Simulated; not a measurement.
Values are calculated unless marked as measured or tabulated.
Species: Hs I. Configuration: [Rn] 5f14 6d7 7p1 (not the ground configuration). Level of theory: non-relativistic Kohn-Sham, r2SCAN, spin-polarised, spherical densities, point nucleus; open shells are filled with parallel spins first (spin-orbit coupling, left out, can overturn this in heavy ions); meta-GGA in the generalised Kohn-Sham scheme; relativity is left out, which matters for an element this heavy (a radial shooting solver on a logarithmic mesh with Libxc functionals).

Normalised radial functions P(r) = r R(r), r in bohr:

r            5f up    6p up
0.0009117   0.0000   0.0011
0.001276    0.0000   0.0021
0.001771    0.0000   0.0039
0.002478    0.0000   0.0073
0.003468    0.0000   0.0136
0.004853    0.0000   0.0247
0.006791    0.0001   0.0434
0.009502    0.0003   0.0729
0.01319     0.0010   0.1133
0.01846     0.0033   0.1610
0.02583     0.0106   0.1941
0.03614     0.0315   0.1710
0.05058     0.0850   0.0475
0.07078     0.2023  -0.1545
0.09825     0.3999  -0.2696
0.1375      0.6361  -0.0902
0.1924      0.7065   0.2851
0.2692      0.3450   0.2958
0.3767     -0.4393  -0.2515
0.5272     -1.1434  -0.5215
0.7377     -1.2320   0.1016
1.024      -0.8263   0.8577
1.433      -0.3667   0.9578
2.005      -0.1069   0.5456
2.806      -0.0189   0.1748
3.927      -0.0017   0.0291
5.495      -0.0001   0.0022
7.628      0.0000   0.0001
10.67      0.0000   0.0000
14.94      0.0000   0.0000

5f up: eigenvalue -59.616 eV, 1 radial node at r = 0.316 bohr, <r> = 0.764 bohr, 90 % of the charge inside 1.16 bohr. 6p up: eigenvalue -41.838 eV, 4 radial nodes at r = 0.0551, 0.149, 0.329, 0.710 bohr, <r> = 1.41 bohr, 90 % of the charge inside 2.03 bohr.

Cost: the run behind this took 0.47 s of wall time on one thread (processor not recorded).
